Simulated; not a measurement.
A set of 12 reactions (group exchange), with CCSD(T)/CBS values in kJ/mol:

```csv
reaction,ΔE
`CC/C=C(/O)F` + BH₃ → `B/C=C(/O)F` + `CC`,-95.1
`[SiH3]CC[SiH2][SiH2][GaH2]` + `FCCl` → `F[SiH2]CC[SiH3]` + `ClC[SiH2][GaH2]`,-186.7
`[NH2][Al]([SiH3])[CH2][SiH3]` + `B[SiH2]F` → `F[SiH2]BC[SiH3]` + `[NH2][AlH][SiH3]`,-10.0
`C#C[Si](F)(F)C#C` + `N=CO` → `C#C[SiH](F)F` + `C#COC=N`,157.2
`[SiH3][O][Mg][O][SiH3]` + `BB` → `BB[SiH3]` + `[OH][Mg][O][SiH3]`,127.7
`C[C@@H]1O[C@H]1C` + `C[N](C)[MgH]` → `[CH3][Mg][N](C)C` + `CC1CO1`,-15.2
`BO[SiH2]B` + `C1CC1` → `BC1CC1` + `BO[SiH3]`,-55.3
`C#CCCS` + `[F][AlH2]` → `[F][AlH][CH2]S` + `C#CC`,-34.8
`BI` + `N#CS[SiH3]` → `B[SiH2]SC#N` + HI,88.5
`CS[SiH2]BO` + `[AlH3]` → `OB[SiH2][AlH2]` + CH₃SH,39.9
`OC/C=C/Cl` + `BC` → `CB/C=C/Cl` + CH₃OH,-56.7
`[CH3][GaH][GeH2][C]#N` + NH₃ → `N#[C][GeH3]` + `[CH3][GaH][NH2]`,-8.4
```

Isolated molecules relaxed with PBE0-D4/def2-TZVP; ΔE leaves out vibrations. CCSD(T)/CBS adds triple-zeta CCSD(T) − MP2 to the extrapolated MP2 energy (def2 sets, frozen cores). This one scheme is used for every species. Double bonds are as drawn, so ΔE can hold a change between cis and trans. Functionals use def2-TZVPP. B3LYP here is the variant with VWN-RPA as its local correlation; programs differ in this. def2 core potentials past Kr. For Ga, Ge, I, Mg outer-core shells are correlated without core-valence functions, which leaves a few kJ/mol of doubt a bond. Scalar relativity is left out up to krypton. Each species was taken in one conformer, which may not be the lowest. Close contacts that the SMILES don't draw, and that count in the energies: H···Ga 2.03 Å in `[SiH3]CC[SiH2][SiH2][GaH2]`; Ga···Cl 2.76 Å in `ClC[SiH2][GaH2]`; S···B 2.08 Å in `B[SiH2]SC#N`.

Q: Give the mean, mean absolute and largest difference (level minus CCSD(T)/CBS, kJ/mol) for: PBE-D4, r2SCAN-D4, B3LYP-D4, ωB97X-V, B2PLYP, PBE, r2SCAN, PBE0, B3LYP, MP2/def2-TZVPP, CCSD/def2-TZVPP, HF/def2-QZVPP, MP2/CBS(def2), CCSD/CBS(def2). (An estimate is asked.)

A: Computed: 
```
          level  mean  mean absolute  largest
         PBE-D4  -5.4           15.8     37.7
      r2SCAN-D4  -4.0            8.6    -18.8
       B3LYP-D4  -1.1            5.7     12.4
        ωB97X-V   0.2            4.6     11.9
         B2PLYP  -2.3            3.4     -9.8
            PBE  -7.3           15.1    -31.0
         r2SCAN  -4.6            8.4    -19.8
           PBE0  -4.3           10.9    -20.4
          B3LYP  -4.0            5.6    -13.9
 MP2/def2-TZVPP  -0.1            3.5     -8.4
CCSD/def2-TZVPP   1.4            2.5      6.6
  HF/def2-QZVPP   6.1           13.4     54.9
  MP2/CBS(def2)  -0.6            4.9    -13.1
 CCSD/CBS(def2)   0.9            2.3      7.4
```

The largest T1 diagnostic in the set is 0.015, for `OB[SiH2][AlH2]` (customary mark 0.02).

CCSD(T)/CBS is a level of theory with its own doubt, and the functionals carry their triple-zeta basis error, so these figures describe this set and don't rank the functionals.

Wall-clock times of runs on species here (2 to 19 atoms): PBE-D4/def2-TZVPP single point (48 runs), 0.4 to 13 s each on 2 to 4 threads, plus one NVIDIA H100 GPU for 3 of the runs; r2SCAN-D4/def2-TZVPP single point (48 runs), 0.65 to 20 s each on 2 to 4 threads, plus one NVIDIA H100 GPU for 3 of the runs; wB97X-V/def2-TZVPP single point (48 runs), 0.85 to 30 s each on 2 to 4 threads, plus one NVIDIA H100 GPU for 3 of the runs; CCSD(T)/def2-QZVPP single point (12 runs), 2.6 s to 9.2 min each on 2 to 4 threads, plus one NVIDIA H100 GPU for one of the runs; PBE0-D4/def2-TZVP relaxation (47 runs), 1.1 s to 2.1 min each on 2 to 4 threads, plus one NVIDIA H100 GPU for 3 of the runs; PBE0-D4/def2-TZVP vibrational analysis (39 runs), 3 s to 5.3 min each on 2 to 4 threads. They ran on various AMD EPYC, Arm Neoverse and Intel Xeon processors (where recorded). Some hosts and some GPUs were shared, so the times are rough. The program was a development build.
